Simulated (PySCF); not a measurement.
Cartesian coordinates in Å; atom numbers follow the order of the lines, from 1:
```xyz
20

C    -2.0201    1.2379    0.4459
P    -1.2632    0.5462   -1.0991
C    -2.0391   -1.1273   -1.0923
C     0.4302    0.1961   -0.4679
C     1.2889    1.2937   -0.2978
C     2.5918    1.1208    0.1592
C     3.0726   -0.1603    0.4332
C     2.2383   -1.2600    0.2495
C     0.9268   -1.0839   -0.1938
H    -1.9279    0.5499    1.3009
H    -1.5246    2.1864    0.6999
H    -3.0843    1.4526    0.2627
H    -1.5922   -1.7536   -1.8788
H    -1.9546   -1.6442   -0.1229
H    -3.1061   -1.0070   -1.3333
H     0.9303    2.3006   -0.5349
H     3.2411    1.9899    0.2914
H     4.0983   -0.2999    0.7826
H     2.6079   -2.2678    0.4556
H     0.2906   -1.9618   -0.3231
```

Geometry: PBE0-D3(BJ)/def2-SVP; GIAO absolute shieldings from PySCF 2.14.0 with density-fitted response routines, gas phase, non-relativistic, averaged over equivalent atoms.

At PBE0/pcSseg-1 (215 basis functions, 30 s wall time on 1 thread of an AMD EPYC 7R13, shared host):
```csv
atoms,σ (ppm)
C4,34.6
C5/C9,49.0
C6/C8,50.7
C7,51.8
C1/C3,167.5
P2,376.8
H17/H19,23.83
H16/H20,23.85
H18,23.94
H10/H11/H12/H13/H14/H15,30.08
```

**Question.** What do these become at PBE/pcSseg-1?

**Answer.** 
| atoms | σ at PBE/pcSseg-1 | change |
| --- | --- | --- |
| C4 | 31.3 | -3.3 |
| C5/C9 | 47.3 | -1.7 |
| C6/C8 | 48.7 | -2.0 |
| C7 | 50.1 | -1.7 |
| C1/C3 | 162.2 | -5.3 |
| P2 | 354.1 | -22.7 |
| H17/H19 | 23.89 | +0.06 |
| H16/H20 | 23.90 | +0.05 |
| H18 | 24.00 | +0.06 |
| H10/H11/H12/H13/H14/H15 | 30.01 | -0.07 |

The largest change is at P2 (phosphorus bonded to 3 C). Cost: 215 basis functions, 45 s wall time on 1 thread of an AMD EPYC 7R13, shared host. The order of the carbon signals is the same at both levels.
